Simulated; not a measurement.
The numbers below are computed, except where a source is named.
All-electron atom: Te III in [Kr] 4d9.5 5s2 5p2 6p0.5 (fractional occupations, a model configuration). Code: a radial shooting solver on a logarithmic mesh with Libxc functionals. Model: scalar-relativistic Kohn-Sham, BLYP, spin-polarised, spherical densities, point nucleus; open shells are filled with parallel spins first (spin-orbit coupling, left out, can overturn this in heavy ions).

Unscreened Slater integrals over Kohn-Sham orbitals (eV). They are taken over the spin-up orbitals. Empty in this configuration: 5d.

F0(6p,6p): 4.6955
F2(6p,6p): 2.5734
F0(6p,5p): 5.8373
F2(6p,5p): 1.6873
G0(6p,5p): 0.34990
G2(6p,5p): 0.48883
F0(6p,5s): 5.9569
G1(6p,5s): 0.59845
F0(6p,4d): 6.3005
F2(6p,4d): 0.79441
G1(6p,4d): 0.20668
G3(6p,4d): 0.20483
F0(6p,5d): 5.4616
F2(6p,5d): 2.2650
G1(6p,5d): 1.2794
G3(6p,5d): 1.0300
F0(5p,5p): 10.912
F2(5p,5p): 5.9282
F0(5p,5s): 11.693
G1(5p,5s): 7.8029
F0(5p,4d): 13.575
F2(5p,4d): 3.8843
G1(5p,4d): 1.2575
G3(5p,4d): 1.1628
F0(5p,5d): 8.6165
F2(5p,5d): 4.0958
G1(5p,5d): 4.5617
G3(5p,5d): 2.8444
F0(5s,5s): 12.735
F0(5s,4d): 15.493
G2(5s,4d): 2.0039
F0(5s,5d): 8.9276
G2(5s,5d): 2.6875
F0(4d,4d): 25.646
F2(4d,4d): 12.966
F4(4d,4d): 8.5918
F0(4d,5d): 9.6689
F2(4d,5d): 1.8210
F4(4d,5d): 0.75676
G0(4d,5d): 0.43897
G2(4d,5d): 0.51551
G4(4d,5d): 0.41593
F0(5d,5d): 7.4469
F2(5d,5d): 3.9574
F4(5d,5d): 2.6401

Derived for the open shells (J is the average intra-shell exchange parameter used in DFT+U). 4d: Racah B = F2/49 - 5 F4/441 = 0.1672 eV, C = 35 F4/441 = 0.6819 eV, C/B = 4.08, F4/F2 = 0.663, J = (F2 + F4)/14 = 1.540 eV. 5p: J = F2/5 = 1.186 eV. 6p: J = F2/5 = 0.5147 eV.

The run behind this needed 0.26 s (wall time) on one thread (processor not recorded).
